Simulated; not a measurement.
Results at the PBE0-D4/def2-TZVP geometry: zero-point energy (PBE0-D4/def2-TZVP) 82.5 kJ/mol; HOMO–LUMO gap (B3LYP/def2-TZVPP) 5.34 eV; HOMO energy (ωB97M-V/def2-TZVPP) -9.82 eV.

Each molecule was computed in one conformer, which needn't be the lowest.

(1) Which molecule gave them?
A. `[CH3][In]([F])[O][Si](O)(O)O`
B. `C#[C][In]([F])[F]`
C. `[OH][In]([SH])[SH]`
D. `C[O][In]([CH3])[NH2]`

Answers

(1) C. The others give `C#[C][In]([F])[F]`: 57.2, 6.45, -11.39; `C[O][In]([CH3])[NH2]`: 266.1, 5.69, -9.27; `[CH3][In]([F])[O][Si](O)(O)O`: 227.9, 6.91, -10.93.

B3LYP here is the variant with VWN-RPA as its local correlation; programs differ in this.

Wall-clock times of runs on species here: PBE0-D4/def2-TZVP vibrational analysis (4 runs), 72 s to 2.6 min each. They ran on 2 to 4 threads of AMD EPYC 7R13 or Arm Neoverse V1 (where recorded), plus one NVIDIA H100 GPU for 2 of the runs. Some shared hosts and GPUs; development build.
